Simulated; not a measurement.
Reaction R1 + R2 → P1, each structure at its B3LYP-D3(BJ)/def2-TZVP stationary point, reached from a drawn start (curvature not checked).
R1, H6OSi2 (SMILES [SiH3]O[SiH3]) (charge 0, multiplicity 1):
```csv
atom,x (Å),y (Å),z (Å)
O,-0.0035,-0.1903,-0.4252
Si,1.5784,-0.0497,-0.0303
H,1.7540,-0.2138,1.4323
H,2.3367,-1.1000,-0.7427
H,2.0820,1.2834,-0.4329
Si,-1.5788,0.0217,-0.0359
H,-2.3807,-0.9984,-0.7446
H,-1.7658,-0.1261,1.4271
H,-2.0222,1.3733,-0.4476
```
P1, FH7OSi2 (SMILES F.[SiH3]O[SiH3]) (charge 0, multiplicity 1, Z-matrix in Å and degrees):
```
O
Si 1 1.6644
Si 1 1.6648 2 135.23
H 2 1.4735 1 106.99 3 179.78
H 3 1.4736 1 107.29 2 159.62
H 3 1.4780 5 110.78 1 -119.22
H 2 1.4788 4 110.99 1 -118.93
H 2 1.4793 4 110.85 7 -121.95
H 3 1.4799 5 110.96 6 -122.03
H 1 1.7316 2 112.73 4 3.24
F 10 0.9404 4 117.95 2 -176.22
```
R2, HF (SMILES F) (charge 0, multiplicity 1):
```xyz
2

F      0.00000     0.00000     0.46223
H      0.00000     0.00000    -0.46223
```

P less R. No zero-point or thermal terms. One arrangement of each flexible species, with no search for the lowest. No counterpoise correction.

Cores are frozen in the correlated methods.

Programs: an electronic-structure code. All values are computed, each at the level named.

Total energies in hartree:

```json
[
 {"structure": "R1", "PBE/def2-TZVPPD": "-657.537423", "r2SCAN/def2-TZVPPD": "-657.845265", "CCSD(T)/aug-cc-pV(T+d)Z": "-656.936804"},
 {"structure": "P1", "PBE/def2-TZVPPD": "-757.943604", "r2SCAN/def2-TZVPPD": "-758.303736", "CCSD(T)/aug-cc-pV(T+d)Z": "-757.296591"},
 {"structure": "R2", "PBE/def2-TZVPPD": "-100.396644", "r2SCAN/def2-TZVPPD": "-100.448730", "CCSD(T)/aug-cc-pV(T+d)Z": "-100.349563"}
]
```

### Question
Work out the reaction energy at each level in meV (1 hartree = 27211.38625 meV), and say how far PBE/def2-TZVPPD lies from CCSD(T)/aug-cc-pV(T+d)Z.

### Answer
- PBE/def2-TZVPPD: (-757.943604) − (-657.537423) − (-100.396644) = -0.009537 hartree = -259.5 meV
- r2SCAN/def2-TZVPPD: (-758.303736) − (-657.845265) − (-100.448730) = -0.009741 hartree = -265.1 meV
- CCSD(T)/aug-cc-pV(T+d)Z: (-757.296591) − (-656.936804) − (-100.349563) = -0.010224 hartree = -278.2 meV
PBE/def2-TZVPPD less CCSD(T)/aug-cc-pV(T+d)Z: 18.7 meV. CCSD(T)/aug-cc-pV(T+d)Z is the level counted from, the highest shown, and no exact or measured value.
